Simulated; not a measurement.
Basis sets compared for Ag tetraazaporphyrin (C16H8AgN8). Charge 0, multiplicity 2. Geometry PBE-D4/def2-SVP. The program on 8 threads of AMD EPYC 7R43 on a shared host; times are rough, and most runs start from earlier orbitals.

Cartesian coordinates in Å:
```
C -1.209 0.592 -4.035
C -2.337 -0.032 -3.557
C -2.077 -0.396 -2.163
N -2.967 -0.973 -1.344
C -2.778 -1.194 -0.038
C -3.689 -1.956 0.821
C -3.118 -2.022 2.069
C -1.853 -1.288 2.015
N -0.985 -1.180 3.026
C 0.223 -0.610 2.955
C 1.209 -0.593 4.035
C 2.337 0.032 3.557
C 2.077 0.396 2.163
N 2.967 0.973 1.344
C 2.779 1.194 0.038
C 3.689 1.957 -0.821
C 3.118 2.023 -2.069
C 1.853 1.288 -2.015
N 0.985 1.180 -3.026
C -0.223 0.609 -2.955
N -0.789 -0.024 -1.872
N 1.723 0.785 -0.740
N 0.789 0.024 1.872
N -1.723 -0.785 0.740
H -1.025 1.008 -5.033
H -3.290 -0.215 -4.065
H -4.626 -2.401 0.468
H -3.497 -2.512 2.973
H 1.025 -1.009 5.033
H 3.290 0.215 4.065
H 4.626 2.402 -0.468
H 3.496 2.514 -2.973
Ag 0.000 0.000 0.000
```

In the def2 sets Ag takes a core potential; there is no spin–orbit coupling. Single mean-field runs in def2-SVP, def2-TZVP are fitted with def2-universal-jkfit.

Binding counts from free atoms (C triplet, N quartet, H doublet, Ag doublet) in the same basis, without a counterpoise term.

```csv
level,functions,energy (Eh),HOMO (eV),LUMO (eV),binding per atom (eV),wall time
PBE-D4/def2-SVP (with forces),407,-1197.6105,-4.20,-3.89,5.71,19 s
PBE0-D4/def2-SVP (with forces),407,-1197.5828,-5.45,-3.40,5.48,59 s
```

**Question.** Estimate the rows for PBE-D4/def2-TZVP, PBE0-D4/def2-TZVP.

**Answer.** 
```csv
level,functions,energy (Eh),HOMO (eV),LUMO (eV),binding per atom (eV),wall time
PBE-D4/def2-TZVP,832,-1198.7609,-4.27,-3.96,5.60,59 s
PBE0-D4/def2-TZVP,832,-1198.7287,-5.46,-3.41,5.37,2.5 min
```
